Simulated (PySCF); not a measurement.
Species: C7H6N2.
SMILES with atom numbers: `[H]/[N:1]=[C:2]1\[CH2:3][c:4]2[cH:5][n:6][cH:7][cH:8][c:9]21`

Probes without a nucleus sit at each ring's centroid and 1 Å off its mean plane on both sides; NICS is minus the shielding there, NICSzz its component along the normal. Level: GIAO PBE0/pcSseg-1 (PySCF, non-relativistic, gas phase) on the GFN2-xTB geometry, one conformer.

Rings: 1. C2–C3–C4–C9; 2. C4–C5–N6–C7–C8–C9.

| set | NICS(0) | NICS(1), two faces | NICS(1)zz, two faces |
| --- | --- | --- | --- |
| P | 7.1 | -1.4 / -1.5 | 3.4 / 3.4 |
| Q | -7.1 | -10.8 / -10.8 | -27.2 / -27.2 |

Question: Which set (ppm) belongs to which ring?

Answer: P = 1, Q = 2.
- 1 (4-membered carbocycle; formal bonds 1 aromatic, 3 single): mean NICS(1)zz 3.4 ppm, deshielded. C3 has four or more neighbours, so the value isn't read as a sign of a π ring current.
- 2 (6-membered ring with N; formal bonds all aromatic): mean NICS(1)zz -27.2 ppm, shielded. The ring is flat and has no four-coordinate atom; by the NICS criterion it is aromatic, though in fused rings the probe also feels the neighbouring ring.

Question: How do the rings differ in shape?

Answer: 
```csv
ring,bond lengths (Å),rms pucker (Å),HOMA,nearest outside atom to a NICS(1) probe (Å)
1,"1.545, 1.513, 1.405, 1.473",0.00,–,hydrogen 1.73
2,"1.372, 1.333, 1.320, 1.399, 1.376, 1.405",0.00,0.96,hydrogen 2.59
```

HOMA = 1 − mean of α(R − Ropt)² over the ring bonds, with Krygowski's 1993 parameters (CC: Ropt 1.388 Å, α 257.7 Å⁻²; CN: Ropt 1.334 Å, α 93.52 Å⁻²). A dash marks a ring with a four-coordinate atom, a triple bond, no multiple bond or a kind of bond without parameters.

The PBE0/pcSseg-1 NMR shielding run behind this (15 atoms in its input) took 1.8 min of wall time on one thread of Intel Xeon at 2.5 GHz, with a peak memory of 0.82 GiB. The host was shared with other jobs.
